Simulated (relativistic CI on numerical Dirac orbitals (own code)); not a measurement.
# Radial parameters of Db CIV

Computed by Dirac-Coulomb-Breit CI, separate exchange-only KLI orbitals for each configuration, a model potential for QED, unscaled Slater integrals (own radial code, finite nucleus).

Slater integrals F^k, G^k are unscaled and averaged over j, outside the closed core (none); ζ comes from projecting the Hamiltonian with its Breit term on Σ l·s of the shell.

- 1s 2s: G^0(1s,2s) = 1.0556e+06 cm⁻¹; <r>(1s) = 0.01096, <r^2>(1s) = 0.0001724, <r>(2s) = 0.0435, <r^2>(2s) = 0.00231 (bohr units).
- 1s 2p: G^1(1s,2p) = 1.0306e+06, ζ(2p) = 4.5928e+07 cm⁻¹; <r>(1s) = 0.01096, <r^2>(1s) = 0.0001724, <r>(2p) = 0.04139, <r^2>(2p) = 0.002143 (bohr units).
- 1s 3s: G^0(1s,3s) = 266150 cm⁻¹; <r>(1s) = 0.01095, <r^2>(1s) = 0.0001722, <r>(3s) = 0.1053, <r^2>(3s) = 0.01283 (bohr units).

Averages of the first 10 configurations, taken without configuration mixing, which lowers the lowest level and can move excited configurations by several eV; other configurations of the list can lie among them:

```json
{"Configuration": "1s2", "Parity": "even", "States": "1", "Average energy above the lowest level (eV)": "2"}
{"Configuration": "1s 2s", "Parity": "even", "States": "4", "Average energy above the lowest level (eV)": "131690"}
{"Configuration": "1s 2p", "Parity": "odd", "States": "12", "Average energy above the lowest level (eV)": "137453"}
{"Configuration": "1s 3s", "Parity": "even", "States": "4", "Average energy above the lowest level (eV)": "158748"}
{"Configuration": "1s 3p", "Parity": "odd", "States": "12", "Average energy above the lowest level (eV)": "160460"}
{"Configuration": "1s 3d", "Parity": "even", "States": "20", "Average energy above the lowest level (eV)": "161661"}
{"Configuration": "1s 4s", "Parity": "even", "States": "4", "Average energy above the lowest level (eV)": "167807"}
{"Configuration": "1s 4p", "Parity": "odd", "States": "12", "Average energy above the lowest level (eV)": "168515"}
{"Configuration": "1s 4d", "Parity": "even", "States": "20", "Average energy above the lowest level (eV)": "169017"}
{"Configuration": "1s 4f", "Parity": "odd", "States": "28", "Average energy above the lowest level (eV)": "169183"}
```

A run of the calculation behind this needed 2.5 s on one thread of Arm Neoverse V2. The host was shared with other jobs, which can slow a run.
